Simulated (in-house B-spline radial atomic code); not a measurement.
## The polonium ion Po³⁸⁺: [Kr] (4d3/2)3 (4d5/2)6 4f1 (with a hole in an inner shell)

All numbers are computed (Dirac-Hartree-Fock, average of the jj configuration; Fermi nucleus of rms radius 5.5628 fm) with an all-electron radial atomic-structure program (B-spline basis), not measured.

Screening seen three ways: the hydrogenic charge with the same mean radius, Z_r = [3n² - l(l+1)]/(2<r>), the one with the same energy, Z_e = n√(-2ε), and Slater's rules. Values are occupation-weighted means over j. An effective charge above Z reflects the relativistic contraction of the inner shells.

```
shell  electrons   ε (eV)  <r> (bohr)    Z_r    Z_e  Slater
   1s          2   -95319     0.01554  96.53  83.70   83.70
   2s          2   -18658     0.06465  92.81  74.06   79.85
   2p          6   -16326     0.05908  84.64  69.28   79.85
   3s          2  -5784.1      0.1669  80.89  61.86   72.75
   3p          6  -5096.8      0.1683  74.27  58.06   72.75
   3d         10  -4340.9      0.1536  68.37  53.59   62.85
   4s          2  -2430.8      0.3481  68.94  53.47   56.25
   4p          6  -2179.3      0.3624  63.47  50.62   56.25
   4d          9    -1878      0.3671  57.21  46.99   45.20
   4f          1    -1611      0.3431  52.46  43.53   39.00
```

The least bound orbital is 4f7/2 at -1608 eV, while the most diffuse is 4p3/2 (<r> = 0.3708 bohr against 0.3445 bohr): energy order and size order differ.

For the 1s electron the small component carries 10.3 % of the norm, the zero-frequency Breit interaction raises the level by 373 eV, self-energy by 244.5 eV, and vacuum polarisation lowers it by 53.78 eV.

Time and hardware: the run behind this took 0.69 s on one thread (processor not recorded).
